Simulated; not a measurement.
BCl2Me (CH₃BCl₂), relaxed as a singlet with RKS PBE-D4/def2-SVP, starting from the GFN2-xTB geometry. Force threshold 0.02 eV/Å.

Start:

```tsv
atom	x (Å)	y (Å)	z (Å)
B1	-0.730	0.374	-0.062
Cl2	-0.852	2.085	0.070
Cl3	-2.162	-0.515	-0.393
C4	0.666	-0.352	0.084
H5	1.193	-0.343	-0.871
H6	0.568	-1.395	0.376
H7	1.318	0.146	0.796
```

**Question.** Estimate the energy that the relaxation releases and the steps that it takes.

**Answer.** 2.0 kcal/mol, in 5 steps; 3.3 s on 4 threads of Arm Neoverse V2 on a shared host. No frequencies were taken in this run, so the end may be a saddle point.

**Question.** Does the start keep its bonding?

**Answer.** By distances, no bond broke or formed. The bond that changes most is B1–Cl3, from 1.72 to 1.77 Å (atoms count from 1).

**Question.** Predict the relaxed structure.

**Answer.** 
```xyz
7

B    -0.7135    0.3634   -0.0551
Cl   -0.8426    2.1207    0.0699
Cl   -2.1889   -0.5385   -0.4125
C     0.6653   -0.3572    0.0991
H     1.1743   -0.3305   -0.8917
H     0.5676   -1.4226    0.3826
H     1.3379    0.1649    0.8077
```
Bond lengths: 2 × B–Cl 1.77 Å; 1 × B–C 1.56 Å; 3 × C–H 1.11 Å.
